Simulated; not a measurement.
Problem. The table gives one normalised radial function P(r) = r R(r) of Mc in [Rn] 5f14 6d10 7s2 7p3 (r in bohr). Method: scalar-relativistic Kohn-Sham, PBE, spin-polarised, spherical densities, point nucleus; open shells are filled with parallel spins first (spin-orbit coupling, left out, can overturn this in heavy ions); computed with a radial shooting solver on a logarithmic mesh with Libxc functionals.

| r | P |
|---|---|
| 0.001141 | 0.0741 |
| 0.001349 | 0.0780 |
| 0.001583 | 0.0813 |
| 0.001858 | 0.0839 |
| 0.00218 | 0.0857 |
| 0.002559 | 0.0862 |
| 0.003003 | 0.0852 |
| 0.003524 | 0.0822 |
| 0.004135 | 0.0769 |
| 0.004853 | 0.0686 |
| 0.005695 | 0.0571 |
| 0.006683 | 0.0419 |
| 0.007842 | 0.0231 |
| 0.009277 | -0.0005 |
| 0.01089 | -0.0259 |
| 0.01278 | -0.0527 |
| 0.01499 | -0.0788 |
| 0.01759 | -0.1011 |
| 0.02065 | -0.1158 |
| 0.02423 | -0.1184 |
| 0.02843 | -0.1051 |
| 0.03337 | -0.0733 |
| 0.03916 | -0.0236 |
| 0.04595 | 0.0385 |
| 0.05392 | 0.1019 |
| 0.06328 | 0.1500 |
| 0.07485 | 0.1639 |
| 0.08784 | 0.1278 |
| 0.1031 | 0.0427 |
| 0.121 | -0.0720 |
| 0.142 | -0.1767 |
| 0.1666 | -0.2230 |
| 0.1955 | -0.1749 |
| 0.2294 | -0.0343 |
| 0.2692 | 0.1472 |
| 0.3159 | 0.2823 |
| 0.3708 | 0.2887 |
| 0.4351 | 0.1390 |
| 0.5106 | -0.1123 |
| 0.604 | -0.3572 |
| 0.7088 | -0.4475 |
| 0.8318 | -0.3386 |
| 0.9761 | -0.0592 |
| 1.145 | 0.2951 |
| 1.344 | 0.6098 |
| 1.577 | 0.8008 |
| 1.851 | 0.8396 |
| 2.172 | 0.7500 |
| 2.549 | 0.5867 |
| 2.992 | 0.4069 |
| 3.511 | 0.2500 |
| 4.153 | 0.1297 |
| 4.873 | 0.0593 |
| 5.719 | 0.0230 |
| 6.711 | 0.0074 |
| 7.876 | 0.0019 |
| 9.242 | 0.0004 |
| 10.85 | 0.0001 |

Which n and l does it have? It may be an empty orbital.

Solution. n = 7, l = 0: the number of nodes gives n - l - 1 = 6, the rise at small r (about r^(l+1), flatter next to the nucleus through relativity) gives l, and the extent must fit the shell. The curve is that of 7s down; the table hardly tells the two spins apart. 7s down: eigenvalue -18.096 eV, 6 radial nodes at r = 0.00924, 0.0417, 0.110, 0.237, 0.477, 1.00 bohr, <r> = 2.02 bohr, 90 % of the charge inside 2.91 bohr.

Cost: the run behind this took 0.48 s of wall time on one thread (processor not recorded).
